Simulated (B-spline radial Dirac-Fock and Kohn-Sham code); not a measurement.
## Radiative decay of the 3p3/2 hole in Th⁺

System: Th⁺ in the configuration 1s2 2s2 2p6 3s2 3p6 3d10 4s2 4p6 4d10 4f14 5s2 5p6 5d10 6s2 6p6 6d1 7s2, inside a Watson sphere of charge -1 and radius 2.4 Å (a model of the Madelung potential; inside it an electron's potential energy is raised by 6.0 eV).

Model: a relativistic independent-particle model: LDA orbitals of the hole state, radiative multipoles to third order, Auger rates from the Coulomb interaction with a continuum orbital, Dirac-Fock energies. Program: a B-spline atomic structure program.

```csv
line,multipole,energy (eV),width (meV),share (%)
M3-M4,E1,560.6,0.154,0.126
M3-M5,E1,719.3,3.12,2.55
M3-N1,E1,2717.4,18.4,15.1
M3-N2,E2,2876.1,0.0607,0.0496
M3-N3,E2,3080.0,0.0510,0.0418
M3-N4,E1,3334.8,8.99,7.36
M3-N5,E1,3372.4,67.9,55.6
M3-N6,E2,3708.9,0.155,0.127
M3-N7,E2,3718.1,0.918,0.751
M3-O1,E1,3755.3,4.60,3.77
M3-O4,E1,3959.4,1.88,1.54
M3-O5,E1,3966.3,14.5,11.9
M3-P1,E1,4009.0,0.988,0.808
M3-P4,E1,4058.3,0.0228,0.0187
M3-P5,E1,4058.7,0.174,0.143
M3-Q1,E1,4059.3,0.179,0.146
```

The listed lines hold 100.0 % of the radiative rate. The radiative width is 0.122 eV in the length form and 0.121 eV in the velocity form; the two differ because the transition energies are not eigenvalue differences of the potential that gave the orbitals.

Values without a named source are computed, but for edge energies of neutral atoms, which are taken from tables.
